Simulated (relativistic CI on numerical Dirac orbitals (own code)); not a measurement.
**Hyperfine structure of Th LIX, mass number 229**

Computed by Dirac-Coulomb-Breit CI, orbitals from a KLI potential per configuration, QED by a radiative potential, unscaled Slater integrals (own radial code, finite nucleus).

Configuration list (outside the closed core [Ar] 3d10): 4s²4p², 4s4p³, 4s²4p4d, 4p⁴, 4s²4d², 4s²4p4f, 4s4p²4d, 4s²4f², 4s4p²4f, 4p²4d², 4s²4d4f, 4p³4d, 4s4p4d², 4p²4f², 4p³4f, 4s4p4d4f. Levels of other configurations are missing.

Nuclear spin I = 5/2, μ = 0.46 μN, Q = 3.11 b (tables of Stone and Pyykkö). The electronic factors are computed for point nuclear moments, without core polarisation or the Bohr-Weisskopf and QED corrections.

```csv
Level,E (10³ cm⁻¹),A (MHz),B (MHz)
4s²4p² ³P1,2178.6,-48640,439000
4s²4p² ¹D2,2224.8,97560,823000
4s²4p4d ³F°2,3880.0,88780,183000
4s²4p² ³P2,4439.2,24890,54000
4s²4p4d ³F°3,4456.7,57480,121000
```

Levels with J = 0, under 50 % of one LS term, or S terms without an open s electron are left out. Small factors come from cancelling terms and can be off by tens of per cent or more.

At this charge energies of transitions that change n are usually good to better than 1 %, and those within a shell (Δn = 0) to a few per cent.

Task: Give the hyperfine levels of 4s²4p² ³P1 relative to its centre of gravity.

Result: With K = F(F + 1) − I(I + 1) − J(J + 1), E = AK/2 + B[¾K(K + 1) − I(I + 1)J(J + 1)]/[2I(2I − 1)J(2J − 1)]: F = 3/2: 477600, F = 5/2: -302700, F = 7/2: -11810 MHz.

LS names give the leading component of a level, which can be under half, so a name can repeat, a term be missing and a line seem to break the LS rules.

Cost: the run behind this took 1.5 s of wall time on one thread (processor not recorded).
